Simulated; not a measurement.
Reactions of CH8GeOSi, SMILES `CO[SiH2][GeH3]`.

Isolated molecules relaxed with PBE0-D4/def2-TZVP; ΔE leaves out vibrations. CBS: MP2 limit from def2 TZ/QZ plus the TZ coupled-cluster correction, frozen cores. This one scheme is used for every species. For Ge outer-core shells are correlated without core-valence functions, which leaves a few kJ/mol of doubt a bond. Scalar relativity is left out up to krypton. Each species was taken in one conformer, which may not be the lowest. Close contacts that the SMILES don't draw, and that count in the energies: Cl···B 2.13 Å in `BC(C)Cl`.

```
                                                        reaction  CCSD(T)/CBS(def2) (kJ/mol)
`CO[SiH2][GeH3]` + `[SH][GeH3]` → `[GeH3][S][GeH3]` + `CO[SiH3]`                           ?
    `CO[SiH2][GeH3]` + `[OH][GeH3]` → `CO[SiH2][O][GeH3]` + GeH₄                        -116
                     `CO[SiH2][GeH3]` + NH₃ → `CO[SiH2]N` + GeH₄                         -55
         `CO[SiH2][GeH3]` + `BCCl` → `BC(C)Cl` + `O[SiH2][GeH3]`                         -76
                     `CO[SiH2][GeH3]` + H–F → `CO[SiH2]F` + GeH₄                        -142
```

Task: Fill in the missing values. (Best estimate.)

Result: The calculation gave: `CO[SiH2][GeH3]` + `[SH][GeH3]` → `[GeH3][S][GeH3]` + `CO[SiH3]`: -39.0 kJ/mol.

Largest T1 diagnostic: 0.012, for `CO[SiH2][GeH3]`.

Wall-clock times of runs on species here (2 to 13 atoms): PBE0-D4/def2-TZVP relaxation (14 runs), 0.76 to 56 s each on 2 to 4 threads, plus one NVIDIA H100 GPU for 2 of the runs; PBE0-D4/def2-TZVP vibrational analysis (12 runs), 1.2 s to 4.3 min each on 2 to 4 threads. They ran on various AMD EPYC, Arm Neoverse and Intel Xeon processors (where recorded). Some hosts and some GPUs were shared, and the program was a development build.
